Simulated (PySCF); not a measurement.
## Magnetisability: SMILES Cc1nnc(C=O)n1C, C5H7N3O

Cartesian coordinates in Å; atom numbers follow the order of the lines, from 1:
```xyz
16

C    -2.1953   -0.8656   -0.0247
C    -0.7306   -0.9102   -0.2232
N    -0.0582   -1.9519   -0.6660
N     1.2231   -1.6354   -0.7172
C     1.3596   -0.3916   -0.3058
C     2.6144    0.3211   -0.2172
O     2.7427    1.4631    0.1566
N     0.1220    0.1148    0.0233
C    -0.1655    1.4314    0.5127
H    -2.6088   -1.8300   -0.3032
H    -2.6457   -0.0915   -0.6455
H    -2.4371   -0.6613    1.0179
H     3.4690   -0.2994   -0.5345
H     0.3774    1.6088    1.4423
H     0.1605    2.1775   -0.2135
H    -1.2351    1.5291    0.6866
```

Level of theory: GIAO KT1/6-31G* magnetisability, non-relativistic, IEF-PCM benzene in PySCF. Geometry: GFN2-xTB.

(1) How diamagnetic is it, and how anisotropic?

(2) Split it along the inertial axes a, b, c into diamagnetic and paramagnetic parts about the centre of mass, with the quadrupole moment.

Results:

(1) Isotropic -1073 × 10⁻³⁰ J/T², or -64.6 × 10⁻⁶ cm³/mol; principal values -1628, -850, -739 × 10⁻³⁰ J/T², anisotropy 839 × 10⁻³⁰ J/T² (root of half the summed squared differences of the principal values). The susceptibility is in cgs units.

(2) 
| axis | χ (10⁻⁶ cm³/mol) | diamagnetic (10⁻⁶ cm³/mol) | paramagnetic (10⁻⁶ cm³/mol) | summed x² of all electrons (Å²) | quadrupole Θ (D Å) |
| --- | --- | --- | --- | --- | --- |
| a | -45.8 | -471.9 | 426.1 | 206.4 | -1.54 |
| b | -49.9 | -933.9 | 884.0 | 97.5 | -2.02 |
| c | -98.1 | -1288.9 | 1190.9 | 13.8 | +3.55 |

Anisotropies 2χaa − χbb − χcc = +56.4 and 2χbb − χaa − χcc = +44.0 × 10⁻⁶ cm³/mol. Θ is traceless in Buckingham's convention.

Time and hardware: the PySCF run behind this (16 atoms in its input) took 21 s on one thread of Arm Neoverse V1, with a peak memory of 0.57 GiB. The host was shared with other jobs.
